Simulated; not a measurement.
Values are calculated unless marked as measured or tabulated.
Isoelectronic series with 30 electrons, each ion in its NIST ground configuration. Code: a radial shooting solver on a logarithmic mesh with Libxc functionals. Model: scalar-relativistic Kohn-Sham, PBE, spin-polarised, spherical densities, point nucleus. Total energies (hartree) and mean radii <r> (bohr):

ion    configuration  E (hartree)      4s      3d
Zn     [Ar] 3d10 4s2  -1796.01877   2.655  0.9115
As3+   [Ar] 3d10 4s2  -2258.79374   1.743  0.6721
Kr6+   [Ar] 3d10 4s2  -2780.45777   1.363  0.5477
Mo12+  [Ar] 3d10 4s2  -4001.95422  0.9748  0.4074
Rh15+  [Ar] 3d10 4s2  -4703.12929  0.8569  0.3624
Cd18+  [Ar] 3d10 4s2  -5465.71491  0.7652  0.3267
Sb21+  [Ar] 3d10 4s2  -6290.70472  0.6914  0.2976
Xe24+  [Ar] 3d10 4s2  -7179.21167  0.6305  0.2733
La27+  [Ar] 3d10 4s2   -8132.4744  0.5792  0.2528
Nd30+  [Ar] 3d10 4s2   -9151.8671  0.5354  0.2351
Eu33+  [Ar] 3d10 4s2  -10238.9119  0.4975  0.2197
Dy36+  [Ar] 3d10 4s2  -11395.2954  0.4642  0.2063
Tm39+  [Ar] 3d10 4s2  -12622.8873  0.4348  0.1943
Hf42+  [Ar] 3d10 4s2  -13923.7642  0.4085  0.1837
Re45+  [Ar] 3d10 4s2  -15300.2381  0.3849  0.1741
Pt48+  [Ar] 3d10 4s2  -16754.8910  0.3636  0.1654
Tl51+  [Ar] 3d10 4s2  -18290.6177  0.3441  0.1576
Po54+  [Ar] 3d10 4s2  -19910.6791  0.3263  0.1504
Fr57+  [Ar] 3d10 4s2  -21618.7688  0.3099  0.1439
Th60+  [Ar] 3d10 4s2  -23419.0975  0.2947  0.1378
Np63+  [Ar] 3d10 4s2  -25316.5018  0.2806  0.1322
Cm66+  [Ar] 3d10 4s2  -27316.5869  0.2675  0.1271
Es69+  [Ar] 3d10 4s2  -29425.9160  0.2551  0.1223

Timing: 23 timed runs behind this took 0.13 to 0.26 s of wall time each (median 0.15 s), on one thread (processor not recorded).
